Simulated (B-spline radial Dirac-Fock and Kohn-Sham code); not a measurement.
The Tl-like isoelectronic sequence (81 electrons), Z = 81 to 103

The computed values come from a B-spline atomic structure program: Dirac-Fock (average of configuration) total-energy differences with a finite nucleus, the Breit interaction including its frequency dependence, and self-energy and vacuum-polarisation corrections. Binding energies in eV, tabulated ground configurations. Correlation and solid-state effects are left out.

| ion | configuration | 4d3/2 | 5s | 5p3/2 | 6s | outermost level | NIST ionisation energy |
| --- | --- | --- | --- | --- | --- | --- | --- |
| Tl | [Xe] 4f14 5d10 6s2 6p1 | 416.7 | 147.2 | 83.27 | 11.54 | 4.97 (6p) | 6.108287 |
| Pb⁺ | [Xe] 4f14 5d10 6s2 6p1 | 454.5 | 169.9 | 101.9 | 21.80 | 13.22 (6p) | 15.0325 |
| Bi²⁺ | [Xe] 4f14 5d10 6s2 6p1 | 495.1 | 194.9 | 122.5 | 33.65 | 23.09 (6p) | 25.57075 |
| Po³⁺ | [Xe] 4f14 5d10 6s2 6p1 | 538.2 | 221.9 | 144.9 | 46.87 | 34.32 (6p) | 36 ± 1.7 |
| At⁴⁺ | [Xe] 4f14 5d10 6s2 6p1 | 583.6 | 250.7 | 168.9 | 61.36 | 46.79 (6p) | 50.39 |
| Rn⁵⁺ | [Xe] 4f14 5d10 6s2 6p1 | 631.4 | 281.3 | 194.4 | 77.03 | 60.41 (6p) | 64 ± 2 |
| Fr⁶⁺ | [Xe] 4f14 5d10 6s2 6p1 | 681.3 | 313.6 | 221.4 | 93.86 | 75.14 (6p) | 80 ± 2 |
| Ra⁷⁺ | [Xe] 4f14 5d10 6s2 6p1 | 733.3 | 347.6 | 249.8 | 111.8 | 90.91 (6p) | 97 ± 2.1 |
| Ac⁸⁺ | [Xe] 4f14 5d10 6s2 6p1 | 787.4 | 383.2 | 279.5 | 130.9 | 107.7 (6p) | 113.9 ± 2.2 |
| Th⁹⁺ | [Xe] 4f14 5d10 6s2 6p1 | 843.6 | 420.4 | 310.6 | 151.0 | 125.5 (6p) | 133 ± 2.2 |
| Pa¹⁰⁺ | [Xe] 4f14 5d10 6s2 6p1 | 901.8 | 459.3 | 343.0 | 172.2 | 144.3 (6p) | 153 ± 2.4 |
| U¹¹⁺ | [Xe] 4f14 5d10 6s2 6p1 | 962.1 | 499.7 | 376.7 | 194.4 | 164.1 (6p) | 173 ± 2.5 |
| Np¹²⁺ | [Xe] 4f14 5d10 6s2 6p1 | 1024.3 | 541.8 | 411.6 | 217.7 | 184.8 (6p) | 196 ± 3 |
| Pu¹³⁺ | [Xe] 4f14 5d10 6s2 6p1 | 1088.4 | 585.4 | 447.9 | 242.1 | 206.5 (6p) | 219 ± 3 |
| Am¹⁴⁺ | [Xe] 4f14 5d10 6s2 6p1 | 1154.6 | 630.7 | 485.4 | 267.5 | 229.1 (6p) | 242 ± 3 |
| Cm¹⁵⁺ | [Xe] 4f14 5d10 5f1 6s2 | 1215.6 | 671.4 | 518.6 | 289.5 | 261.4 (5f) | 272 ± 14 |
| Bk¹⁶⁺ | [Xe] 4f14 5d10 5f1 6s2 | 1285.3 | 719.6 | 558.4 | 316.9 | 291.1 (5f) | 303 ± 15 |
| Cf¹⁷⁺ | [Xe] 4f14 5d10 5f1 6s2 | 1356.9 | 769.5 | 599.4 | 345.3 | 322.0 (5f) | 334 ± 16 |
| Es¹⁸⁺ | [Xe] 4f14 5d10 5f1 6s2 | ? | ? | ? | ? | ? | ? |
| Fm¹⁹⁺ | [Xe] 4f14 5d10 5f1 6s2 | 1505.9 | 874.4 | 685.2 | 405.3 | 387.4 (5f) | 402 ± 20 |
| Md²⁰⁺ | [Xe] 4f14 5d10 5f1 6s2 | 1583.3 | 929.4 | 729.9 | 436.9 | 421.9 (5f) | 438 ± 22 |
| No²¹⁺ | [Xe] 4f14 5d10 5f1 6s2 | 1662.6 | 986.1 | 775.9 | 469.6 | 457.6 (5f) | 475 ± 24 |
| Lr²²⁺ | [Xe] 4f14 5d10 5f1 6s2 | 1743.9 | 1044.5 | 823.1 | 503.4 | 494.5 (5f) | – |

**Question.** Fill in the row of Es¹⁸⁺.

**Answer.** 4d3/2 1430.4, 5s 821.1, 5p3/2 641.7, 6s 374.7, outermost 354.1 (5f), NIST 367 ± 19 eV.

NIST's values are for the lowest levels; a dash marks a value that is missing or belongs to another shell. Their kind here: measured, semi-empirical, theoretical. Where a p, d or f shell is open in either ion the computed value averages over both j values and all terms, while the table refers to the lowest levels; that difference holds spin-orbit splitting (largest in heavy or highly charged ions), term energies where several electrons share open shells, and correlation, and it can reach 10 % or more.
